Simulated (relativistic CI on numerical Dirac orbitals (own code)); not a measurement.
## Slater and spin-orbit integrals, Bh36+

Computed by Dirac-Coulomb-Breit CI, KLI orbitals optimised for each configuration, model QED, unscaled Slater integrals (own radial code, finite nucleus).

Slater integrals F^k, G^k are unscaled and averaged over j, outside the closed core [Kr] 4d10 4f14; ζ comes from projecting the Hamiltonian with its Breit term on Σ l·s of the shell.

- 5s2.5p6.5d3: F^2(5d,5d) = 183390, F^4(5d,5d) = 127210, ζ(5d) = 98015 cm⁻¹; <r>(5d) = 0.5643, <r^2>(5d) = 0.3582 (bohr units).
- 5s2.5p6.5d2.5f: F^2(5d,5d) = 183370, F^4(5d,5d) = 127180, ζ(5d) = 98208, F^2(5d,5f) = 175870, F^4(5d,5f) = 120740, G^1(5d,5f) = 216520, G^3(5d,5f) = 140160, G^5(5d,5f) = 103040, ζ(5f) = 17785 cm⁻¹; <r>(5d) = 0.5642, <r^2>(5d) = 0.3582, <r>(5f) = 0.5936, <r^2>(5f) = 0.3996 (bohr units).
- 5s2.5p5.5d4: ζ(5p) = 982620, F^2(5d,5d) = 183460, F^4(5d,5d) = 127250, F^2(5p,5d) = 188750, G^1(5p,5d) = 232020, G^3(5p,5d) = 148670, ζ(5d) = 98347 cm⁻¹; <r>(5p) = 0.5199, <r^2>(5p) = 0.3034, <r>(5d) = 0.564, <r^2>(5d) = 0.3579 (bohr units).

Problem. Give the Racah parameters of the d shell in 5s2.5p6.5d3.

Solution. B = F²/49 − 5F⁴/441 = 2300 cm⁻¹ and C = 35F⁴/441 = 10096 cm⁻¹.

Averages of the first 10 configurations, taken without configuration mixing, which lowers the lowest level and can move excited configurations by several eV; other configurations of the list can lie among them:

| Configuration | Parity | States | Average energy above the lowest level (eV) |
| --- | --- | --- | --- |
| 5s2.5p6.5d3 | even | 120 | 56.9 |
| 5s2.5p6.5d2.5f | odd | 630 | 265.2 |
| 5s2.5p5.5d4 | odd | 1260 | 291.4 |
| 5s2.5p6.5d2.5g | even | 810 | 454.5 |
| 5s2.5p6.5d2.6s | even | 90 | 313.4 |
| 5s.5p6.5d4 | even | 420 | 521.7 |
| 5s2.5p6.5d.5f.6s | odd | 280 | 522.9 |
| 5s2.5p6.5d2.6p | odd | 270 | 414.9 |
| 5s.5p6.5d3.5f | odd | 3360 | 728.8 |
| 5s2.5p6.5d.5f.5g | odd | 2520 | 663.2 |

Timing: the calculation behind this took 2.4 s on one thread of Intel Xeon 6975P-C (Granite Rapids). The host was shared with other jobs, which can slow a run.
